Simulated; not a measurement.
The rhodium ion Rh+, configuration [Kr] 4d8.

All-electron calculation, scalar-relativistic Kohn-Sham, exchange-only PBE, spin-unpolarised, spherical densities, point nucleus. Program: a radial shooting solver on a logarithmic mesh with Libxc functionals.

Energy parts (hartree):
part                    energy
total              -4781.54418
kinetic             4954.22890
electron-nucleus  -11533.24127
Hartree             1933.45462
exchange            -135.98643

Orbitals (lengths in bohr, moments of r in powers of bohr):
[
 {"orbital": "1s", "occ.": "2", "eigenvalue (hartree)": "-846.9611", "<1/r>": "47.05", "<r>": "0.03263"},
 {"orbital": "2s", "occ.": "2", "eigenvalue (hartree)": "-122.9960", "<1/r>": "10.65", "<r>": "0.1419"},
 {"orbital": "2p", "occ.": "6", "eigenvalue (hartree)": "-110.2578", "<1/r>": "10.32", "<r>": "0.1237"},
 {"orbital": "3s", "occ.": "2", "eigenvalue (hartree)": "-22.17106", "<1/r>": "3.710", "<r>": "0.3908"},
 {"orbital": "3p", "occ.": "6", "eigenvalue (hartree)": "-17.98429", "<1/r>": "3.533", "<r>": "0.3906"},
 {"orbital": "3d", "occ.": "10", "eigenvalue (hartree)": "-11.28905", "<1/r>": "3.306", "<r>": "0.3704"},
 {"orbital": "4s", "occ.": "2", "eigenvalue (hartree)": "-3.27833", "<1/r>": "1.401", "<r>": "0.9804"},
 {"orbital": "4p", "occ.": "6", "eigenvalue (hartree)": "-2.10017", "<1/r>": "1.251", "<r>": "1.082"},
 {"orbital": "4d", "occ.": "8", "eigenvalue (hartree)": "-0.46456", "<1/r>": "0.8726", "<r>": "1.563"},
 {"orbital": "5s", "occ.": "0", "eigenvalue (hartree)": "-0.37937", "<1/r>": "0.4181", "<r>": "3.043"},
 {"orbital": "5p", "occ.": "0", "eigenvalue (hartree)": "-0.21956", "<1/r>": "0.3139", "<r>": "3.979"}
]

The highest occupied level is 4d at -12.641 eV. For comparison, the ionisation energy in NIST's Atomic Spectra Database is 18.080 eV (semi-empirical). In exact Kohn-Sham theory the highest level is minus the ionisation energy, but local and semilocal functionals leave it too shallow, through self-interaction and a potential that decays too fast; potentials with the right tail come closer.

Beside tabulated values, note that spin-unpolarised runs miss the spin-polarisation part of the exchange energy of open shells.

Cost: the calculation behind this took 0.11 s of wall time on one thread (processor not recorded).
